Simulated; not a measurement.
Consider the substitution at a C–C bond: `BCC(B)C` + `C=C=N` → `BC(C)N=C=C` + `BC`.

Isolated molecules relaxed with PBE0-D4/def2-TZVP; ΔE leaves out vibrations. CCSD(T)/CBS is the MP2 limit (def2-TZVPP, def2-QZVPP) plus CCSD(T) − MP2 in def2-TZVPP, frozen cores. This one scheme is used for every species. Functionals use def2-TZVPP. B3LYP here is the variant with VWN-RPA as its local correlation; programs differ in this. Each species was taken in one conformer, which may not be the lowest.

`BCC(B)C`:

Cartesian coordinates in Å:
```
B -0.413 -1.515 -0.666
C -0.885 -0.049 -0.684
C 0.451 0.056 0.159
B 0.636 1.195 -0.856
C 0.218 0.267 1.634
H 0.240 -1.923 -1.582
H -0.764 -2.241 0.215
H -1.719 0.313 -0.095
H -0.838 0.450 -1.673
H 1.108 -0.825 -0.048
H 1.181 0.984 -1.899
H 0.289 2.297 -0.548
H -0.275 1.227 1.802
H 1.170 0.284 2.169
H -0.399 -0.522 2.071
```

`C=C=N`:

Cartesian coordinates in Å:
```
C 0.205 -0.921 0.225
C -0.195 0.269 -0.132
N -0.665 1.327 -0.506
H 0.785 -1.528 -0.456
H -0.032 -1.302 1.209
H -0.098 2.155 -0.340
```

`BC(C)N=C=C`:

Cartesian coordinates in Å:
```
B 0.611 -1.457 1.121
C -0.041 -0.593 -0.002
C -1.454 -1.180 -0.168
N -0.151 0.815 0.350
C 0.469 1.704 -0.189
C 1.105 2.717 -0.720
H 0.948 -2.573 0.850
H 0.708 -1.052 2.239
H 0.494 -0.716 -0.954
H -1.407 -2.225 -0.478
H -2.022 -1.110 0.762
H -1.997 -0.616 -0.930
H 0.679 3.251 -1.559
H 2.059 3.035 -0.321
```

`BC`:

```xyz
7

B    -0.282    0.220    0.803
C     0.183   -0.100   -0.638
H     0.437    0.801    1.567
H    -1.343   -0.163    1.207
H     0.934    0.579   -1.047
H     0.689   -1.077   -0.532
H    -0.619   -0.260   -1.361
```

```tsv
level	ΔE (kJ/mol)	difference from CCSD(T)/CBS
r2SCAN-D4	34.9	7.7
B3LYP-D4	10.6	-16.6
ωB97M-V	31.0	3.8
r2SCAN	34.4	7.2
PBE0	35.0	7.8
SCS-MP2/def2-TZVPP	17.7	-9.5
CCSD/def2-TZVPP	16.7	-10.5
CCSD(T)/def2-TZVPP	26.0	-1.2
HF/def2-QZVPP	-37.3	-64.5
SCS-MP2/def2-QZVPP	18.3	-8.9
CCSD(T)/CBS	27.2	0
```

Largest T1 diagnostic among the species: 0.015.

In def2-TZVPP, CCSD(T) changes the Hartree–Fock value by +63.7 kJ/mol (the triples alone add +9.4 kJ/mol) and MP2 changes it by +73.0 kJ/mol. From PBE to PBE0 (25 % exact exchange), in def2-TZVPP and without D4, ΔE moves by −4.4 kJ/mol.

CCSD(T)/CBS has its own doubt, a few kJ/mol and more with outer-core shells, so smaller differences from it don't rank the levels.

Wall times of runs on species here (6 to 15 atoms): PBE0-D4/def2-TZVPP single point (4 runs), 0.6 to 3.3 s each; r2SCAN-D4/def2-TZVPP single point (4 runs), 1.2 to 5.5 s each; wB97M-V/def2-TZVPP single point (4 runs), 2.1 to 13 s each; PBE0-D4/def2-TZVP relaxation (4 runs), 7.5 to 64 s each; PBE0-D4/def2-TZVP vibrational analysis (2 runs), 15 to 38 s each; CCSD(T)/def2-TZVPP single point (4 runs), 4.2 s to 14 min each. They ran on 2 to 4 threads of Arm Neoverse V2 or Intel Xeon Platinum 8488C (where recorded). Some hosts were shared, and the program was a development build.
